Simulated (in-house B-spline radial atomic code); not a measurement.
## Th³⁺: [Ar] (3d3/2)4 (3d5/2)5 4s2 4p6 4d10 4f14 5s2 5p6 5d10 5f1 6s2 6p6 6d1 (with a hole in an inner shell)

Level of theory: Dirac-Kohn-Sham PBE0, spherical fractional occupations, Fermi nucleus of rms radius 5.7848 fm; calculated with an all-electron radial atomic-structure program (B-spline basis).

Z_r = [3n² - l(l+1)]/(2<r>); Z_e = n√(-2ε); the last column is Slater's effective charge. Values are occupation-weighted means over j. An effective charge above Z reflects the relativistic contraction of the inner shells.

| shell | electrons | ε (eV) | <r> (bohr) | Z_r | Z_e | Slater |
| --- | --- | --- | --- | --- | --- | --- |
| 1s | 2 | -109990 | 0.01411 | 106.33 | 89.91 | 89.70 |
| 2s | 2 | -20532 | 0.05845 | 102.65 | 77.69 | 85.85 |
| 2p | 6 | -17507 | 0.05408 | 92.45 | 71.74 | 85.85 |
| 3s | 2 | -5230.1 | 0.1516 | 89.04 | 58.82 | 78.75 |
| 3p | 6 | -4365.9 | 0.1544 | 80.97 | 53.74 | 78.75 |
| 3d | 9 | -3474.6 | 0.1412 | 74.34 | 47.94 | 69.20 |
| 4s | 2 | -1357.9 | 0.3293 | 72.89 | 39.96 | 63.10 |
| 4p | 6 | -1068 | 0.351 | 65.52 | 35.44 | 63.10 |
| 4d | 10 | -731.58 | 0.3658 | 57.41 | 29.33 | 51.85 |
| 4f | 14 | -389.31 | 0.3619 | 49.74 | 21.40 | 40.45 |
| 5s | 2 | -324.25 | 0.6901 | 54.34 | 24.41 | 33.35 |
| 5p | 6 | -232.7 | 0.7688 | 47.48 | 20.68 | 33.35 |
| 5d | 10 | -123.72 | 0.9065 | 38.06 | 15.08 | 19.85 |
| 6s | 2 | -72.806 | 1.508 | 35.81 | 13.88 | 12.40 |
| 6p | 6 | -48.935 | 1.792 | 29.58 | 11.38 | 12.40 |
| 5f | 1 | -26.291 | 1.43 | 22.02 | 6.95 | 13.00 |
| 6d | 1 | -22.429 | 2.557 | 19.95 | 7.70 | 4.00 |

The least bound orbital is 6d5/2 at -22.13 eV, and it is also the most diffuse (<r> = 2.589 bohr). The part-filled 3d shell lies below the filled 6p shell in orbital energy.

For the 1s electron the small component carries 12.1 % of the norm, the zero-frequency Breit interaction raises the level by 473.8 eV, self-energy by 320.6 eV, and vacuum polarisation lowers it by 77.4 eV.

Caution: exact exchange at fractional occupations of open shells leaves self-interaction of up to several eV.

Timing: the run behind this took 1.6 s of wall time on one thread (processor not recorded).
